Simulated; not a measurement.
A run on C3H8BIn (`C=C[B](C)[InH2]`) with other settings.

```yaml
crystal:
  periodic: [false, false, false]
  atoms:
    - {symbol: C, position_ang: [-2.671454, 0.289635, 0.563855]}
    - {symbol: C, position_ang: [-1.531418, -0.710350, -0.137716]}
    - {symbol: B, position_ang: [0.360000, -0.309200, -0.208585]}
    - {symbol: C, position_ang: [1.487788, -1.233655, -1.511689]}
    - {symbol: In, position_ang: [1.462410, 1.652058, 1.514412]}
    - {symbol: H, position_ang: [-4.003931, 0.031179, 0.519982]}
    - {symbol: H, position_ang: [-2.313616, 1.440978, 1.192900]}
    - {symbol: H, position_ang: [-1.998751, -1.831560, -0.761935]}
    - {symbol: H, position_ang: [2.798080, -1.383102, -1.158166]}
    - {symbol: H, position_ang: [0.989987, -2.444247, -1.912715]}
    - {symbol: H, position_ang: [1.495261, -0.430572, -2.631087]}
    - {symbol: H, position_ang: [1.389104, 3.802869, 1.198338]}
    - {symbol: H, position_ang: [2.536554, 1.125953, 3.332418]}
basis:
  gaussian: {orbitals: def2-mTZVPP}
hamiltonian: {xc: {name: r2SCANh}}
```

```sh
$ dft run in.yaml --threads 4 --pin off --events-out ev --progress --plain --max-ram 10444MiB
```

Output, abridged:

```
Functional definition: r2SCANh
  name "r2SCANh"
  cite "Bursch, Neugebauer, Ehlert & Grimme, J. Chem. Phys. 156, 134105 (2022) doi:10.1063/5.0086040"
  cite "Furness, Kaplan, Ning, Perdew & Sun, J. Phys. Chem. Lett. 11, 8208 (2020) doi:10.1021/acs.jpclett.0c02405"
  cite "Furness, Kaplan, Ning, Perdew & Sun, J. Phys. Chem. Lett. 11, 9248 (2020) doi:10.1021/acs.jpclett.0c03077"
  parent r2scan
  parameter a = 0.1
  parameter k0 = 0.174
  parameter k1 = 0.065
  parameter a1 = 4.9479
  exchange = (1 - a)*r2scan_x(k0 = k0, k1 = k1, a1 = a1) + a*exact_x
  correlation = r2scan_c
1554 factors; their error is unknown
mean field evaluation 1: about -9071.9187 eV, gradient 4.8e1 eV
mean field evaluation 2: about -9051.1431 eV, gradient 8.7e1 eV
mean field evaluation 4: about -9077.5624 eV, gradient 1.9e1 eV
mean field evaluation 8: about -9078.7215 eV, gradient 4.1e-1 eV
mean field evaluation 16: about -9078.7185 eV, gradient 1.3e-3 eV
mean field -9078.71846084 eV, -333.6367496596 hartree, gradient 5.0e-5 eV, S^2 0.000000; 0 other end points of the search recorded, 0 dependent functions left out
reference -9078.71848360 eV, -333.6367504959 hartree; 26, 26 occupied and 126, 126 virtual orbitals, 1554 factors
Total energy: -9078.71848360 eV, -333.6367504959 hartree
```

Hardware: 4 threads of an AMD EPYC 9R45 on a shared host. Wall time 1 s, peak host memory 0.53 GiB.
